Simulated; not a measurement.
Values are calculated unless marked as measured or tabulated.
All-electron atom: Fl in [Rn] 5f14 6d8 7s2 7p4 (a chosen configuration; the ground configuration is not known).

Code: a radial shooting solver on a logarithmic mesh with Libxc functionals. Model: Dirac Kohn-Sham, PBE, spin-unpolarised, spherical densities, point nucleus; open shells are shared between the two j in proportion to 2j + 1.

Energy parts (eV):
total: -1359488.56
kinetic: 2048116.69
electron-nucleus: -3866484.93
Hartree: 478837.17
exchange-correlation: -19957.49

Orbitals (lengths in bohr, moments of r in powers of bohr; r(max) is where P^2 peaks; r(90%) holds 90 % of the orbital's charge):
orbital     occ.  eigenvalue (eV)    r(max)       <r^4>  r(90%)  small-component weight
1s1/2          2        -202985.0  0.004909   5.371e-08  0.0180                2.20e-01
2s1/2          2        -41648.49   0.03308   6.359e-06  0.0626                5.45e-02
2p1/2          2        -40323.17   0.02136   3.332e-06  0.0527                5.46e-02
2p3/2          4        -28215.67   0.03385  0.00001082  0.0713                4.03e-02
3s1/2          2        -11201.33   0.09591   0.0002323   0.153                1.91e-02
3p1/2          2        -10623.72   0.08736   0.0001889   0.146                1.90e-02
3p3/2          4        -7683.814    0.1115   0.0004407   0.180                1.48e-02
3d3/2          4        -6897.561   0.08413   0.0002638   0.159                1.47e-02
3d5/2          6        -6412.152   0.08992   0.0003249   0.167                1.38e-02
4s1/2          2        -3234.514    0.2129    0.004369   0.317                7.46e-03
4p1/2          2        -2964.190    0.2078    0.004239   0.315                7.34e-03
4p3/2          4        -2121.589    0.2518    0.008748   0.377                5.71e-03
4d3/2          4        -1737.669    0.2378    0.008225   0.373                5.47e-03
4d5/2          6        -1605.751    0.2488    0.009738   0.389                5.15e-03
4f5/2          6        -1102.613    0.2029    0.007850   0.370                4.79e-03
4f7/2          8        -1063.580    0.2075    0.008489   0.377                4.66e-03
5s1/2          2        -861.7035    0.4236     0.06259   0.613                2.85e-03
5p1/2          2        -742.7714    0.4281     0.06868   0.628                2.73e-03
5p3/2          4        -498.5862    0.5102      0.1400   0.750                2.06e-03
5d3/2          4        -335.9596    0.5256      0.1819   0.804                1.82e-03
5d5/2          6        -302.1916    0.5481      0.2170   0.840                1.69e-03
6s1/2          2        -171.3843    0.8328       1.030    1.23                8.80e-04
6p1/2          2        -128.0629    0.8737       1.356    1.32                7.77e-04
5f5/2          6        -109.2904    0.5842      0.4311   0.998                1.26e-03
5f7/2          8        -101.9190    0.5962      0.4744    1.02                1.21e-03
6p3/2          4         -74.3308     1.064       3.204    1.64                5.20e-04
6d3/2        3.2         -25.8731     1.241       8.747    2.11                3.33e-04
6d5/2        4.8         -21.1737     1.311       11.55    2.26                2.94e-04
7s1/2          2         -19.6535     1.827       33.37    2.95                1.68e-04
7p1/2    1.33333          -9.6750     2.094       75.99    3.63                1.13e-04
7p3/2    2.66667          -4.0337     2.806       313.6    5.18                5.46e-05

The highest occupied level is 7p3/2 at -4.034 eV. Summed over all electrons, <r^2> = 100.9 bohr^2, which gives a Langevin (diamagnetic) susceptibility term of -79.9 x 10^-6 cm^3/mol. The density falls to 0.001 e/bohr^3 at r = 5.01 bohr.

Time and hardware: the run behind this needed 0.29 s of wall time on one thread (processor not recorded).
